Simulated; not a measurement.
Species: CH₇ClOSi₂, charge 0, multiplicity 1. 
Coordinates optimised at B3LYP-D3(BJ)/def2-TZVP:
```
O
Si 1 1.6276
Si 1 1.6450 2 145.31
H 2 1.4749 1 109.50 3 -86.41
H 3 1.4778 1 107.52 2 170.67
H 3 1.4788 5 109.85 1 -119.71
H 3 1.4805 5 109.75 6 -120.44
C 2 1.8505 4 112.86 1 122.93
H 8 1.0912 2 110.61 4 177.27
H 8 1.0913 9 108.41 2 121.50
H 8 1.0923 9 108.45 10 117.59
Cl 2 2.0759 4 106.28 1 -117.24
```
Charge 0, spin multiplicity 1.

Basis-set convergence of Hartree-Fock and CCSD(T) correlation energies (hartree) with the program. Correlated levels leave the core frozen unless marked. No spin-orbit coupling. Non-relativistic.

| basis | functions | E(HF) | E(corr, CCSD(T)) |
|---|---|---|---|
| cc-pV(D+d)Z | 132 | -1154.35089 | -0.74261 |
| cc-pV(T+d)Z | 275 | -1154.44448 | -0.93976 |
| cc-pV(Q+d)Z | 512 | -1154.46517 | -1.00521 |

Extrapolating the two largest sets (X = 3 and 4) as X^-3: E(corr) = (64·(-1.00521) - 27·(-0.93976))/37 = -1.0530 Eh, an estimate of the basis-set limit. The largest set recovers 95.5 % of it, the smallest 70.5 %.
